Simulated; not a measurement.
Task: Coherent X-ray form factor from a spherical all-electron density. Calculated with a radial shooting solver on a logarithmic mesh with Libxc functionals: scalar-relativistic Kohn-Sham, PBE, spin-polarised, spherical densities, finite nucleus; Fermi nuclear charge, rms radius of each element as measured or else 0.836 A^(1/3) + 0.57 fm.

sin(theta)/lambda (1/angstrom),f0 (electrons)
0.05,101.924
0.1,98.986
0.15,94.840
0.2,90.122
0.25,85.257
0.3,80.481
0.4,71.649
0.5,64.084
0.6,57.793
0.8,48.210
1,41.328
1.25,34.980
1.5,29.994
2,22.149

The species is in the configuration that NIST lists as its ground one. Which atom or ion scatters so?

Result: The dubnium ion Db2+, [Rn] 5f14 6d2 7s1. Extrapolating in s^2 from the first two rows gives f0(0) = 102.9, near the electron count 103; among species with that count, the fall with angle is slower the higher Z, and the table is that of Z = 105; from so few rows the species is fixed only to a neighbour or two.

Timing: the calculation behind this took 0.35 s of wall time on one thread (processor not recorded).
